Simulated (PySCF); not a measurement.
Compound: C₆H₆O₃.
Cartesian coordinates in Å at the GFN2-xTB level; atoms count from 1:
```
atom  x, y, z in Å
C1    -2.0312    1.0705    0.9002
C2    -1.4540   -0.3232    0.9484
O3    -2.0228   -1.2629    1.4635
C4    -0.1483   -0.4661    0.3240
C5     0.6597   -1.5698    0.1844
C6     1.8168   -1.1558   -0.5003
C7     1.6398    0.1825   -0.7356
O8     2.4404    1.0543   -1.3510
O9     0.4714    0.6167   -0.2511
H10   -2.1340    1.3879   -0.1354
H11   -1.3571    1.7624    1.4006
H12   -3.0015    1.0826    1.3880
H13    0.4293   -2.5530    0.5391
H14    2.6620   -1.7450   -0.7841
H15    2.0251    1.9269   -1.3551
```

A PySCF run (density fitting, gas phase, GFN2-xTB geometry) gave HOMO -7.39 eV, LUMO -0.30 eV, dipole 3.78 D.

**Question.** Which of these levels was it?
A. PBE0/def2-SVPD
B. BHandHLYP/pcSseg-1
C. PBE0/pcSseg-1

**Answer.** B. It is BHandHLYP/pcSseg-1. All candidates on this geometry:

```csv
level and settings,kind,basis functions,SCF cycles,E (Eh),HOMO (eV),LUMO (eV),dipole (D)
PBE0/def2-SVPD,global hybrid,237,15,-457.0866,-6.56,-1.44,3.91
PBE0/pcSseg-1,global hybrid,183,16,-457.3439,-6.52,-1.32,3.85
"BHandHLYP/pcSseg-1, start guess atom, level shift 0.2 Eh",global hybrid,183,15,-457.5886,-7.39,-0.30,3.78
```

The nearest other candidate, by the summed differences of HOMO and LUMO, is PBE0/pcSseg-1: its HOMO differs by +0.87 eV and its LUMO by -1.02 eV. Cycle counts include a coarse-grid stage where the run had one.

Wall-clock times with 15 atoms in the input: PBE0/pcSseg-1 NMR shielding, 25 s; BHandHLYP/pcSseg-1 NMR shielding, 30 s; TDDFT PBE0/def2-SVPD, 41 s. They ran on one thread of Arm Neoverse V1. This isn't a like-for-like benchmark. The hosts were shared with other jobs, which can slow a run.
